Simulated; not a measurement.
Values are calculated unless marked as measured or tabulated.
Problem. The mean radii <r> (bohr) of the occupied orbitals of an atom or ion are listed with their occupations. Code: a radial shooting solver on a logarithmic mesh with Libxc functionals. Model: scalar-relativistic Kohn-Sham, Slater X-alpha with alpha = 1.035, spin-polarised, spherical densities, finite nucleus; Fermi nuclear charge, rms radius of each element as measured or else 0.836 A^(1/3) + 0.57 fm.

orbital  occ.      <r>
1s up       1  0.01342
1s down     1  0.01342
2s up       1  0.05625
2s down     1  0.05625
2p up       3  0.05251
2p down     3  0.05251
3s up       1   0.1449
3s down     1   0.1449
3p up       3   0.1492
3p down     3   0.1492
3d up       5   0.1357
3d down     5   0.1357
4s up       1   0.3128
4s down     1   0.3128
4p up       3   0.3368
4p down     3   0.3368
4d up       5   0.3484
4d down     5   0.3483
4f up       7   0.3422
4f down     7   0.3420
5s up       1   0.6469
5s down     1   0.6451
5p up       3   0.7271
5p down     3   0.7245
5d up       5   0.8469
5d down     5   0.8431
6s up       1    1.404
6s down     1    1.410
6p up       3    1.717
6p down     3    1.722
5f up       4    1.272
7s up       1    3.388
6d up       1    2.604

Name the element and its charge. Open shells, if any, are filled with parallel spins first.

Solution. Z = 93, neptunium, charge +1: Np+ in [Rn] 5f4 6d1 7s1. The 1s radius gives Z: for a bare nucleus <r> = (2 gamma + 1)/(2Z) with gamma = sqrt(1 - (Z/c)^2), 0.01327 bohr for Z = 93, and screening makes it slightly larger (0.01342 here). The occupations add up to 92, and the charge is Z minus that.

Timing: the run behind this took 0.43 s on one thread (processor not recorded).
